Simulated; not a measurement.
Reactions of `CC(I)CI`.

Gas-phase electronic energies from the program, PBE0-D4/def2-TZVP geometries. CCSD(T)/CBS adds triple-zeta CCSD(T) − MP2 to the extrapolated MP2 energy (def2 sets, frozen cores). This one scheme is used for every species. DFT in def2-TZVPP. def2 core potentials past Kr. For Ge, I, Te outer-core shells are correlated without core-valence functions, which leaves a few kJ/mol of doubt a bond. Scalar relativity is left out up to krypton. One conformer a species, not always the lowest.

```tsv
reaction	PBE-D4 (eV)
`CC(I)CI` + HCl → `CC(Cl)I` + `CI`	0.40
`CC(I)CI` + H₂Te → `[TeH]CI` + `CCI`	0.18
`CC(I)CI` + HI → `ICI` + `CCI`	0.33
`CC(I)CI` + `[NH2][Zn][OH]` → `C[O][Zn][NH2]` + `ICCI`	0.73
`CC(I)CI` + `[Cl][GeH]([Cl])[Cl]` → `[CH3][Ge]([Cl])([Cl])[Cl]` + `ICCI`	-0.46
```

(1) Give the CCSD(T)/CBS values in the same order. (An estimate is asked.)

Largest T1 diagnostic: 0.017, for `[NH2][Zn][OH]`.

Results:

(1) Computed: 0.48, 0.18, 0.34, 0.82, -0.46 eV.

Wall-clock times of runs on species here: PBE0-D4/def2-TZVP vibrational analysis (14 runs), 1.5 s to 2.7 min each. They ran on 2 to 4 threads of various AMD EPYC, Arm Neoverse and Intel Xeon processors (where recorded), plus one NVIDIA H100 GPU for one of the runs. Some shared hosts and GPUs; development build.
